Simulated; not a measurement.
Final energies of [HfBr3]+ ([Br][Hf+]([Br])[Br]) in kcal/mol relative to the state "singlet", each level at its own relaxed geometry (unnamed code in def2-TZVP with def2 ECPs; open shells unrestricted; singlets unrestricted at PBE, unrestricted at r2SCAN, unrestricted at B3LYP (VWN5), unrestricted at PBE0). A few starts can't show that the lowest structure is among them.

The multiplicity alone is fixed; the levels may sit in different spatial states of the open shells.

The structure taken as zero, at PBE0/def2-TZVP with def2 ECPs:

```xyz
4

Hf    -0.2717     0.2187     0.4709
Br    -1.6452    -1.5081    -0.4915
Br     0.0677     1.9868    -1.1269
Br     1.8490    -0.6975     1.1473
```
Charge +1, spin multiplicity 1.

Some of these ends are very flat (a mode under 20 cm⁻¹), so their symmetry is not resolved and earns no star.

```
state                                                ends at PBE0 as   PBE  r2SCAN  B3LYP (VWN5)        PBE0
-------  -----------------------------------------------------------  ----  ------  ------------  ----------
singlet  bonds of the start, pyramidal, angles summing to 330° (C3v)   0.0     0.0           0.0         0.0
triplet                    bonds of the start, trigonal planar (D3h)  63.8    64.9          65.0  (withheld)
```

### Question
Estimate the withheld PBE0 energies.

### Answer

- triplet, PBE0: 70.0

Spin–orbit coupling is left out, which matters for heavy atoms.
